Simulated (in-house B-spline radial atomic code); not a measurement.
## Ra: [Kr] 4d10 4f14 5s2 5p5 5d10 6s2 6p6 7s2 8d1 (an excited or competing configuration)

Method: Dirac-Hartree-Fock, average of configuration, Fermi nucleus of rms radius 5.7211 fm. Calculated with a radial B-spline atomic code at the basis-set limit.

Effective charges: Z_r = [3n² - l(l+1)]/(2<r>) from the radius, Z_e = n√(-2ε) from the energy, and Slater's rules. Values are occupation-weighted means over j. An effective charge above Z reflects the relativistic contraction of the inner shells.

```json
{"shell": "1s", "electrons": "2", "ε (eV)": "-104670", "<r> (bohr)": "0.01457", "Z_r": "102.99", "Z_e": "87.71", "Slater": "87.70"}
{"shell": "2s", "electrons": "2", "ε (eV)": "-19413", "<r> (bohr)": "0.06043", "Z_r": "99.28", "Z_e": "75.55", "Slater": "83.85"}
{"shell": "2p", "electrons": "6", "ε (eV)": "-16610", "<r> (bohr)": "0.05571", "Z_r": "89.75", "Z_e": "69.88", "Slater": "83.85"}
{"shell": "3s", "electrons": "2", "ε (eV)": "-4909.5", "<r> (bohr)": "0.157", "Z_r": "85.98", "Z_e": "56.99", "Slater": "76.75"}
{"shell": "3p", "electrons": "6", "ε (eV)": "-4098.1", "<r> (bohr)": "0.1596", "Z_r": "78.31", "Z_e": "52.07", "Slater": "76.75"}
{"shell": "3d", "electrons": "10", "ε (eV)": "-3233.9", "<r> (bohr)": "0.1464", "Z_r": "71.73", "Z_e": "46.25", "Slater": "66.85"}
{"shell": "4s", "electrons": "2", "ε (eV)": "-1262.6", "<r> (bohr)": "0.3434", "Z_r": "69.89", "Z_e": "38.53", "Slater": "60.25"}
{"shell": "4p", "electrons": "6", "ε (eV)": "-989.08", "<r> (bohr)": "0.366", "Z_r": "62.84", "Z_e": "34.10", "Slater": "60.25"}
{"shell": "4d", "electrons": "10", "ε (eV)": "-663.4", "<r> (bohr)": "0.3829", "Z_r": "54.85", "Z_e": "27.93", "Slater": "48.85"}
{"shell": "4f", "electrons": "14", "ε (eV)": "-323.65", "<r> (bohr)": "0.3866", "Z_r": "46.55", "Z_e": "19.51", "Slater": "37.45"}
{"shell": "5s", "electrons": "2", "ε (eV)": "-287.2", "<r> (bohr)": "0.7331", "Z_r": "51.15", "Z_e": "22.97", "Slater": "30.70"}
{"shell": "5p", "electrons": "5", "ε (eV)": "-203.06", "<r> (bohr)": "0.8241", "Z_r": "44.29", "Z_e": "19.32", "Slater": "30.70"}
{"shell": "5d", "electrons": "10", "ε (eV)": "-95.578", "<r> (bohr)": "0.9814", "Z_r": "35.15", "Z_e": "13.25", "Slater": "17.85"}
{"shell": "6s", "electrons": "2", "ε (eV)": "-54.982", "<r> (bohr)": "1.644", "Z_r": "32.85", "Z_e": "12.06", "Slater": "11.10"}
{"shell": "6p", "electrons": "6", "ε (eV)": "-31.323", "<r> (bohr)": "1.972", "Z_r": "26.88", "Z_e": "9.10", "Slater": "11.10"}
{"shell": "7s", "electrons": "2", "ε (eV)": "-9.2244", "<r> (bohr)": "4.163", "Z_r": "17.66", "Z_e": "5.76", "Slater": "3.85"}
{"shell": "8d", "electrons": "1", "ε (eV)": "-0.73757", "<r> (bohr)": "25.01", "Z_r": "3.72", "Z_e": "1.86", "Slater": "1.00"}
```

The least bound orbital is 8d5/2 at -0.7347 eV, and it is also the most diffuse (<r> = 25.13 bohr). The part-filled 5p shell lies below the filled 7s shell in orbital energy.

Spin-orbit splittings of the orbital energies (j = l + 1/2 above j = l - 1/2 when positive): 2p 3079 eV, 3p 708.8 eV, 3d 145.8 eV, 4p 182.9 eV, 4d 34.25 eV, 4f 8.417 eV, 5p 40.47 eV, 5d 6.089 eV, 6p 7.202 eV, 8d 0.007146 eV.

For the 1s electron the small component carries 11.5 % of the norm, the zero-frequency Breit interaction raises the level by 437.5 eV, self-energy by 293 eV, and vacuum polarisation lowers it by 68.55 eV.

The run behind this took 9 s on one thread (processor not recorded).
